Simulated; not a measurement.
Ag(CO)(OMe) (C₂H₃AgO₂), relaxed as a singlet with RKS B3LYP-D4/def2-SVP, starting from the GFN2-xTB geometry. Force threshold 0.02 eV/Å.

In the def2 sets Ag takes a core potential; there is no spin–orbit coupling.

Start:

Cartesian coordinates in Å:
```
Ag -1.206 0.582 0.440
C -2.729 1.050 1.434
O -3.515 1.373 2.197
O 0.405 0.070 -0.411
C 1.526 -0.623 -0.825
H 2.442 -0.134 -0.468
H 1.564 -0.664 -1.922
H 1.514 -1.653 -0.445
```

| step | energy (eV) | largest force component (eV/Å) | SCF passes |
| --- | --- | --- | --- |
| 1 | -10211.9312 | 1.671 | 30 |
| 2 | -10212.0077 | 0.949 | 35 |
| 3 | -10212.0542 | 0.249 | 35 |
| 4 | -10212.0958 | 0.266 | 35 |
| 5 | -10212.1299 | 0.650 | 37 |
| 6 | -10212.1467 | 0.233 | 35 |
| 7 | -10212.1538 | 0.100 | 33 |
| 8 | -10212.1605 | 0.035 | 33 |
| 9 | -10212.1630 | 0.066 | 35 |
| 10 (rejected) | -10212.1428 | 0.671 | 35 |
| 11 | -10212.1674 | 0.141 | 35 |
| 12 | -10212.1686 | 0.164 | 35 |
| 13 | -10212.1703 | 0.066 | 30 |
| 14 | -10212.1709 | 0.007 | 35 |
| 15 | -10212.1710 | 0.017 | 35 |

Force components are those of the run's own axes.

End:

```
atom   x (Å)   y (Å)   z (Å)
 Ag1  -1.129   0.567   0.303
  C2  -2.576   1.047   1.566
  O3  -3.378   1.295   2.326
  O4   0.265   0.134  -1.011
  C5   1.433  -0.595  -0.825
  H6   2.132  -0.141  -0.087
  H7   1.993  -0.664  -1.781
  H8   1.260  -1.643  -0.490
```

By distances, no bond broke or formed. The bond that changes most is Ag1–C2, from 1.88 to 1.98 Å (atoms count from 1).

The force fell under the threshold at step 14, but the optimiser went on. No frequencies were taken in this run, so the end may be a saddle point.

Run time 26 s (4 threads of Arm Neoverse V2 on a shared host).
